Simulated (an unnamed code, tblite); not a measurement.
Cost and result up the ladder for GaC6⁺ (the lowest singlet isomer of a short search) (7 atoms). Total charge 1; singlet. Geometry: r2SCAN-D4/def2-SVP.

```xyz
7

Ga   -2.188   -1.964    1.317
C     0.159   -0.650   -0.707
C     1.097    0.988   -0.663
C    -0.640   -0.579    0.389
C     0.657    1.633    0.411
C     1.071   -0.078   -1.454
C    -0.155    0.649    0.708
```

The unnamed code on 4 threads of Arm Neoverse N1 on a shared host; xTB runs through tblite. Times are rough, summed over both states, and most runs start from the orbitals of an earlier one. No level here is sound enough to serve as a yardstick. The other state is a triplet.

The xTB rows come from tblite. Another isomer (singlet) lies 0.21 eV lower at r2SCAN-D4/def2-TZVP; other spin states weren't run for this one.

Run but left out: PBE-D4/def2-TZVP (triplet: an occupied level 0.03 eV above an empty one).

xTB has no spin-polarisation term.

```json
{"level": "GFN1-xTB", "functions": "33", "wall time": "–", "vertical triplet (eV)": "0.89", "remarks": "–"}
{"level": "GFN2-xTB", "functions": "33", "wall time": "–", "vertical triplet (eV)": "0.63", "remarks": "–"}
{"level": "PBE0-D4/def2-TZVP (with forces)", "functions": "234", "wall time": "29 s", "vertical triplet (eV)": "1.25", "remarks": "restricted SCF unstable in HF (singlet)"}
{"level": "r2SCAN-D4/def2-TZVP", "functions": "234", "wall time": "49 s", "vertical triplet (eV)": "1.10", "remarks": "restricted SCF unstable in HF (singlet)"}
```
